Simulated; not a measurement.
Relaxation of C$_{5}$H$_{11}$BO (18 atoms, charge 0, multiplicity 1), to a largest force component of 0.02 eV/Å in at most 50 steps.

Level of theory: UKS PBE-D4/STO-3G.

```xyz
18
Properties=species:S:1:pos:R:3
C 1.235 -1.199 -1.485
C 1.563 0.229 -0.973
C 0.309 1.116 -0.714
B -0.407 0.639 0.570
C -1.105 0.826 2.032
C -1.339 -0.445 1.391
O -2.612 -0.605 0.906
H 0.620 -1.046 -2.431
H 2.112 -1.710 -1.688
H 0.610 -1.715 -0.711
H 2.170 0.127 -0.029
H 2.217 0.741 -1.722
H 0.632 2.181 -0.524
H -0.355 1.139 -1.568
H -0.333 0.825 2.848
H -1.948 1.584 2.079
H -0.799 -1.326 1.791
H -2.607 -1.349 0.281
```

Where does it end, and by what steps?

The run converged. Limits of this set-up: minimal basis. After 21 steps the energy has fallen by 1.985 eV; H18 moved furthest, 1.39 Å. Joined: B4–O7.

```json
{"step": "0", "energy less start (eV)": "0.0000", "largest force component (eV/Å)": "4.712", "accepted": "yes"}
{"step": "1", "energy less start (eV)": "-1.0573", "largest force component (eV/Å)": "1.840", "accepted": "yes"}
{"step": "2", "energy less start (eV)": "-1.1953", "largest force component (eV/Å)": "0.446", "accepted": "yes"}
{"step": "3", "energy less start (eV)": "-1.2110", "largest force component (eV/Å)": "0.118", "accepted": "yes"}
{"step": "4", "energy less start (eV)": "-1.2204", "largest force component (eV/Å)": "0.143", "accepted": "yes"}
{"step": "5", "energy less start (eV)": "-1.2355", "largest force component (eV/Å)": "0.310", "accepted": "yes"}
{"step": "6", "energy less start (eV)": "-1.2436", "largest force component (eV/Å)": "0.558", "accepted": "yes"}
{"step": "7", "energy less start (eV)": "-1.2602", "largest force component (eV/Å)": "0.589", "accepted": "yes"}
{"step": "8", "energy less start (eV)": "-1.3285", "largest force component (eV/Å)": "0.430", "accepted": "yes"}
{"step": "9", "energy less start (eV)": "-1.4558", "largest force component (eV/Å)": "0.834", "accepted": "yes"}
{"step": "10", "energy less start (eV)": "-1.6889", "largest force component (eV/Å)": "0.930", "accepted": "yes"}
{"step": "11", "energy less start (eV)": "-1.8627", "largest force component (eV/Å)": "0.773", "accepted": "yes"}
{"step": "12", "energy less start (eV)": "-1.8688", "largest force component (eV/Å)": "1.504", "accepted": "yes"}
{"step": "13", "energy less start (eV)": "-1.9654", "largest force component (eV/Å)": "0.476", "accepted": "yes"}
{"step": "14", "energy less start (eV)": "-1.9761", "largest force component (eV/Å)": "0.103", "accepted": "yes"}
{"step": "15", "energy less start (eV)": "-1.9806", "largest force component (eV/Å)": "0.040", "accepted": "yes"}
{"step": "16", "energy less start (eV)": "-1.9820", "largest force component (eV/Å)": "0.033", "accepted": "yes"}
{"step": "17", "energy less start (eV)": "-1.9831", "largest force component (eV/Å)": "0.027", "accepted": "yes"}
{"step": "18", "energy less start (eV)": "-1.9838", "largest force component (eV/Å)": "0.024", "accepted": "yes"}
{"step": "19", "energy less start (eV)": "-1.9841", "largest force component (eV/Å)": "0.021", "accepted": "yes"}
{"step": "20", "energy less start (eV)": "-1.9845", "largest force component (eV/Å)": "0.029", "accepted": "yes"}
{"step": "21", "energy less start (eV)": "-1.9846", "largest force component (eV/Å)": "0.016", "accepted": "yes"}
```

```xyz
18
Properties=species:S:1:pos:R:3
C 0.898 -1.208 -1.580
C 1.448 0.119 -0.983
C 0.330 1.118 -0.523
B -0.622 0.615 0.633
C -1.340 0.992 1.998
C -0.886 -0.436 1.713
O -1.773 -0.551 0.422
H 0.176 -1.008 -2.395
H 1.720 -1.824 -1.992
H 0.392 -1.818 -0.803
H 2.106 -0.121 -0.122
H 2.084 0.611 -1.750
H 0.831 2.047 -0.180
H -0.266 1.413 -1.413
H -0.712 1.501 2.748
H -2.417 1.211 2.126
H -0.726 -1.367 2.288
H -1.280 -1.283 -0.134
```

Run time: 90 s on 1 thread of Intel(R) Xeon(R) 6975P-C (Granite Rapids) (shared host), peak memory 0.19 GiB.
